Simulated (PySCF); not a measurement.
Compound: C5H6F2N2.
Bonds: C1–C2, C2–N3, N3–N4 (aromatic), N4–C5 (aromatic), C5–F6, C5–C7 (aromatic), C7–C8 (aromatic), C8–F9, N3–C8 (aromatic). Hydrogens: H10, H11, H12 on C1; H13, H14 on C2; H15 on C7.

Definitions: NICS(0) = −σiso at the ring centroid; NICS(1) = −σiso and NICS(1)zz = −σzz at ±1 Å along the ring normal z. Level: GIAO PBE0/pcSseg-1 (PySCF, non-relativistic, gas phase) on the GFN2-xTB geometry, one conformer.

Ring bond lengths (Å), with Mayer bond orders in brackets: N3–N4 1.335 (1.11), N4–C5 1.314 (1.55), C5–C7 1.403 (1.31), C7–C8 1.374 (1.43), C8–N3 1.345 (1.15).

Task: What do the NICS probes read (ppm)?

Result: 
```tsv
ring	type	NICS(0)	NICS(1), two faces	NICS(1)zz, two faces	rms pucker (Å)	centre to ring atoms, mean (Å)
N3–N4–C5–C7–C8	5-membered ring with 2 N; formal bonds all aromatic	-16.3	-10.4 / -10.4	-24.3 / -25.0	0.00	1.15
```

Task: What do they say, and how far can they be read as aromaticity?

Result: 
- N3–N4–C5–C7–C8: mean NICS(1)zz -24.7 ppm, shielded. The ring is flat and has no four-coordinate atom; by the NICS criterion it is aromatic. NICS(0) lies 6 ppm below the mean NICS(1).

Task: How equal are the bonds by HOMA? HOMA = 1 − mean of α(R − Ropt)² over the ring bonds, with Krygowski's 1993 parameters (CC: Ropt 1.388 Å, α 257.7 Å⁻²; CN: Ropt 1.334 Å, α 93.52 Å⁻²; NN: Ropt 1.309 Å, α 130.33 Å⁻²).

Result: 
- N3–N4–C5–C7–C8: HOMA 0.95; the largest term is that of N3–N4, α(R − Ropt)² = 0.09. The geometric and the magnetic index point the same way.

Task: At the second NICS(1) probe listed for ring N3–N4–C5–C7–C8, 1 Å off the ring, what do the in-plane components average?

Result: The isotropic value is a third of the trace: (3 × -10.4 − (-25.0))/2 = -3.1 ppm.

The values belong to the conformer `[CH3:1][CH2:2][n:3]1[n:4][c:5]([F:6])[cH:7][c:8]1[F:9]`: C1–C2–N3–N4 -89°.

Timing: the PBE0/pcSseg-1 NMR shielding run behind this (15 atoms in its input) took 22 s of wall time on one thread of Arm Neoverse V2, with a peak memory of 0.75 GiB. The host was shared with other jobs.
